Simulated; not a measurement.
Harmonic frequencies (cm⁻¹) at PBE0-D4/def2-TZVP from the program: 37, 85, 111, 157, 272, 401, 415, 496, 546, 635, 668, 743, 776, 790, 826, 854, 928, 960, 977, 983, 1374, 1581, 1916, 1920, 2152, 2197, 3039, 3105, 3594, 3687.

Each molecule was computed in one conformer, which needn't be the lowest.

Question: Which molecule is it?
A. `N[SiH2][CH2][AlH2]`
B. `C[NH][AlH][SiH3]`
C. `[NH2][AlH][CH2][SiH3]`
D. `[CH3][Al]([NH2])[SiH3]`

Answer: A.

Wall-clock times of runs on species here: PBE0-D4/def2-TZVP vibrational analysis (4 runs), 2.1 to 2.4 min each. They ran on 4 threads of various AMD EPYC, Arm Neoverse and Intel Xeon processors. Shared hosts; development build.
